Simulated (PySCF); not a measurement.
Methylcyclooctane, C₉H₁₈.
Bonds: C1–C2, C2–C3, C3–C4, C4–C5, C5–C6, C6–C7, C7–C8, C8–C9, C2–C9. Hydrogens: H10, H11, H12 on C1; H13 on C2; H14, H15 on C3; H16, H17 on C4; H18, H19 on C5; H20, H21 on C6; H22, H23 on C7; H24, H25 on C8; H26, H27 on C9.

The same species was optimised twice, with GFN2-xTB and with PBE0-D3(BJ)/def2-SVP (PySCF), and the same property calculations (PySCF, gas phase) were run on both structures.

```
  coordinate  GFN2-xTB  PBE0-D3(BJ)/def2-SVP  change
   C1–C2 (Å)     1.528                 1.525  -0.003
   C3–C4 (Å)     1.528                 1.525  -0.003
   C7–C8 (Å)     1.531                 1.529  -0.002
   C6–C7 (Å)     1.530                 1.529  -0.001
   C2–C3 (Å)     1.533                 1.532  -0.001
   C5–C6 (Å)     1.534                 1.536  +0.002
   C2–C9 (Å)     1.535                 1.536  +0.001
   C4–C5 (Å)     1.531                 1.530  -0.001
   C8–C9 (Å)     1.534                 1.534   0.000
C6–C7–C8 (°)     117.0                 118.8    +1.8
C5–C6–C7 (°)     114.7                 116.1    +1.4
C7–C8–C9 (°)     114.7                 115.9    +1.2
C2–C9–C8 (°)     115.6                 116.6    +1.0
C1–C2–C9 (°)     109.3                 110.2    +0.9
C4–C5–C6 (°)     114.8                 115.5    +0.7
C1–C2–C3 (°)     111.6                 112.2    +0.6
C2–C3–C4 (°)     118.2                 118.5    +0.3
```

Rotational constants: A = 2127, B = 1420, C = 1023 MHz (GFN2-xTB) against A = 2110, B = 1407, C = 1011 MHz (PBE0-D3(BJ)/def2-SVP). Point groups within 0.08 Å: C1 and C1.

On the GFN2-xTB structure: HOMO (eV) -8.07 [PBE0/pcSseg-1]; LUMO (eV) 1.34 [PBE0/pcSseg-1]; dipole (D) 0.09 [PBE0/pcSseg-1]; GIAO shielding of C1 (ppm) 164.9 [PBE0/pcSseg-1]; GIAO shielding of C2 (ppm) 150.5 [PBE0/pcSseg-1]; GIAO shielding of C3/C9 (mean) (ppm) 152.9 [PBE0/pcSseg-1]; GIAO shielding of C4/C8 (mean) (ppm) 159.2 [PBE0/pcSseg-1]; GIAO shielding of C5/C7 (mean) (ppm) 153.7 [PBE0/pcSseg-1]; GIAO shielding of C6 (ppm) 158.5 [PBE0/pcSseg-1].

What do these properties become on the PBE0-D3(BJ)/def2-SVP structure?

```tsv
property	level	on GFN2-xTB	on PBE0-D3(BJ)/def2-SVP	change
HOMO (eV)	PBE0/pcSseg-1	-8.07	-8.06	+0.01
LUMO (eV)	PBE0/pcSseg-1	1.34	1.28	-0.06
dipole (D)	PBE0/pcSseg-1	0.09	0.10	+0.01
energy, GFN2-xTB geometry as zero (kcal/mol)	PBE0/pcSseg-1	0.0	-0.9	-0.9
GIAO shielding of C1 (ppm)	PBE0/pcSseg-1	164.9	163.1	-1.8
GIAO shielding of C2 (ppm)	PBE0/pcSseg-1	150.5	150.1	-0.4
GIAO shielding of C3/C9 (mean) (ppm)	PBE0/pcSseg-1	152.9	151.8	-1.1
GIAO shielding of C4/C8 (mean) (ppm)	PBE0/pcSseg-1	159.2	158.0	-1.2
GIAO shielding of C5/C7 (mean) (ppm)	PBE0/pcSseg-1	153.7	152.8	-0.9
GIAO shielding of C6 (ppm)	PBE0/pcSseg-1	158.5	157.0	-1.5
```

The heavy atoms differ by 0.017 Å rms after alignment. Among bonds between heavy atoms C1–C2, C3–C4, C5–C6 and C7–C8 change most and about equally (-0.003 to +0.002 Å). Changes are differences of the printed values. Neither structure is proved a minimum here.

Wall time of the runs with 27 atoms in the input: PBE0/pcSseg-1 NMR shielding (2 runs), 59 to 70 s each; PBE0-D3(BJ)/def2-SVP geometry optimisation, 1.8 min. They ran on one thread (processor not recorded). Each time covers all that its run computed.
